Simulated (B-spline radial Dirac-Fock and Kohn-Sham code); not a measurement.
## What relativity does to the binding energies of Np⁸⁺

System: Np⁸⁺, configuration [Xe] 4f14 5d10 5f1 6s2 6p4.

Both columns are ΔSCF binding energies of the configuration average from a radial finite-basis atomic code: non-relativistic Hartree-Fock with a point nucleus, and Dirac-Fock with a finite nucleus and the Coulomb interaction alone, averaged over the two j levels with weights 2j+1.

```tsv
shell	Hartree-Fock (eV)	Dirac-Fock (eV)	shift (eV)	shift (%)
1s	103461.4	119550.9	+16089.54	+15.55
2s	18217.8	22662.5	+4444.67	+24.40
2p	17609.2	19138.7	+1529.49	+8.69
3s	4752.1	5894.9	+1142.86	+24.05
3p	4454.6	4891.2	+436.63	+9.80
3d	3904.7	3871.7	-33.08	-0.85
4s	1327.4	1636.9	+309.48	+23.31
4p	1188.5	1300.0	+111.42	+9.37
4d	931.3	916.6	-14.70	-1.58
4f	573.3	531.3	-41.98	-7.32
5s	390.5	464.9	+74.33	+19.03
5d	231.2	223.5	-7.71	-3.34
5f	121.0	111.6	-9.38	-7.76
6s	137.5	155.4	+17.98	+13.08
6p	118.0	122.6	+4.61	+3.90
```

Relativity binds 1s, 2s, 2p, 3s, 3p, 4s, 4p, 5s, 6s, 6p more strongly, among those listed most of all 2s in relative terms, and 3d, 4d, 4f, 5d, 5f more weakly, because the contracted s and p shells screen the nucleus better.

Values without a named source are computed, but for edge energies of neutral atoms, which are taken from tables.
